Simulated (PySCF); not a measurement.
Intended: C3H8O2Si (SMILES C=C[Si](C)(O)O), singlet, at a GFN2-xTB geometry, BHANDHLYP/6-31G in PySCF.

The PySCF input:
```python
from pyscf import gto, scf, dft

mol = gto.Mole()
mol.atom = '''
    C     2.464468   -0.370701    0.270884
    C     1.297923   -0.859133   -0.120279
    Si   -0.352573    0.067196   -0.071716
    C    -1.616094   -0.903075    0.957793
    O    -0.993289    0.226234   -1.558445
    O    -0.129440    1.601908    0.462707
    H     2.558259    0.633256    0.654840
    H     3.382135   -0.937835    0.222264
    H     1.278173   -1.873505   -0.499587
    H    -2.521586   -0.323365    1.108567
    H    -1.223146   -1.168716    1.934957
    H    -1.897533   -1.822425    0.456773
    H    -0.740774    0.970199   -2.099199
    H     0.204544    1.753970    1.340920
'''
mol.basis = '6-31g'
mol.charge = 0
mol.spin = 0
mol.verbose = 4
mol.build()

mf = dft.RKS(mol)
mf.xc = '0.5*HF + 0.5*B88 + LYP'
mf.kernel()
```

It wrote (shortened):

```
[INPUT]  9 H      1.278173000000  -1.873505000000  -0.499587000000 AA    2.415396909814  -3.540411343003  -0.944082605393 Bohr   0.0
[INPUT] 10 H     -2.521586000000  -0.323365000000   1.108567000000 AA   -4.765106939538  -0.611071288270   2.094888020731 Bohr   0.0
[INPUT] 11 H     -1.223146000000  -1.168716000000   1.934957000000 AA   -2.311410950357  -2.208553157397   3.656538792810 Bohr   0.0
[INPUT] 12 H     -1.897533000000  -1.822425000000   0.456773000000 AA   -3.585817682324  -3.443884132560   0.863175871096 Bohr   0.0
[INPUT] 13 H     -0.740774000000   0.970199000000  -2.099199000000 AA   -1.399859980199   1.833410396327  -3.966911190961 Bohr   0.0
[INPUT] 14 H      0.204544000000   1.753970000000   1.340920000000 AA    0.386532140423   3.314522930703   2.533971554952 Bohr   0.0

nuclear repulsion = 310.102211595037
number of shells = 48
number of NR pGTOs = 188
number of NR cGTOs = 74
basis = 6-31g
ecp = {}

******** <class 'pyscf.dft.rks.RKS'> ********
method = RKS
initial guess = minao
damping factor = 0
level_shift factor = 0
DIIS = <class 'pyscf.scf.diis.CDIIS'>
diis_start_cycle = 1
diis_space = 8
diis_damp = 0
SCF conv_tol = 1e-09
SCF conv_tol_grad = None
SCF max_cycles = 50
direct_scf = True
direct_scf_tol = 1e-13
XC library pyscf.dft.libxc version 7.1.2
    S. Lehtola, C. Steigemann, M. J. T. Oliveira, and M. A. L. Marques,  SoftwareX 7, 1–5 (2018)
XC functionals = 0.5*HF + 0.5*B88 + LYP
Traceback (most recent call last):
  File "input.py", line 28, in <module>
  File "<string>", line 2, in kernel
  File "site-packages/pyscf/scf/hf.py", line 2089, in scf
  File "site-packages/pyscf/dft/rks.py", line 556, in dump_flags
  File "site-packages/pyscf/dft/rks.py", line 367, in dump_flags
  File "site-packages/pyscf/dft/libxc.py", line 301, in xc_reference
  File "site-packages/pyscf/dft/libxc.py", line 1435, in _get_xc
  File "site-packages/pyscf/dft/libxc.py", line 1426, in _get_system_xc
  File "site-packages/pyscf/dft/libxc.py", line 1279, in __init__
  File "site-packages/pyscf/dft/libxc.py", line 686, in parse_xc
  File "site-packages/pyscf/dft/libxc.py", line 637, in parse_token
KeyError: "LibXCFunctional: name 'LYP' not found."
```

### Question
What went wrong, and how is it mended?

### Answer
The text has no comma between exchange and correlation. The program stops before any SCF cycle: `KeyError: "LibXCFunctional: name 'LYP' not found."`. Mend: '0.5*HF + 0.5*B88, LYP'.
```diff
 mf = dft.RKS(mol)
-mf.xc = '0.5*HF + 0.5*B88 + LYP'
+mf.xc = 'bhandhlyp'
 mf.kernel()
```
The mended run converges to -558.84161 Eh.
